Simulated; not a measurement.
Cu(C2H4)(OH) (C₂H₅CuO), relaxed as a singlet with RKS PBE0-D4/def2-SVP, starting from the GFN2-xTB geometry. Force threshold 0.02 eV/Å.

Start:

| atom | x (Å) | y (Å) | z (Å) |
| --- | --- | --- | --- |
| Cu1 | -0.734 | -0.247 | 0.380 |
| C2 | 1.006 | -0.405 | -0.441 |
| C3 | 0.481 | 0.858 | -0.635 |
| H4 | 1.770 | -0.569 | 0.305 |
| H5 | 0.973 | -1.136 | -1.236 |
| H6 | 0.032 | 1.122 | -1.582 |
| H7 | 0.830 | 1.692 | -0.043 |
| O8 | -2.168 | -0.724 | 1.153 |
| H9 | -2.191 | -0.591 | 2.099 |

(1) Estimate the energy that the relaxation releases and the steps that it takes.

(2) Does the start keep its bonding and symmetry?

(3) Predict the relaxed structure.

Answers

(1) 3.7 kcal/mol, in 5 steps; 16 s on 4 threads of Arm Neoverse N1 on a shared host. No frequencies were taken in this run, so the end may be a saddle point.

(2) By distances, no bond broke or formed. The bond that changes most is Cu1–C2, from 1.93 to 2.02 Å (atoms count from 1). Point group Cs at the start, Cs at the end, both within 0.05 Å.

(3) 
```xyz
9

Cu   -0.747   -0.251    0.386
C     1.067   -0.383   -0.482
C     0.543    0.876   -0.676
H     1.784   -0.583    0.321
H     0.977   -1.160   -1.250
H     0.021    1.137   -1.603
H     0.828    1.715   -0.032
O    -2.245   -0.751    1.192
H    -2.230   -0.599    2.143
```
Bond lengths: 2 × C–Cu 2.02 Å; 1 × Cu–O 1.77 Å; 1 × C–C 1.38 Å; 4 × C–H 1.10 Å; 1 × H–O 0.96 Å.
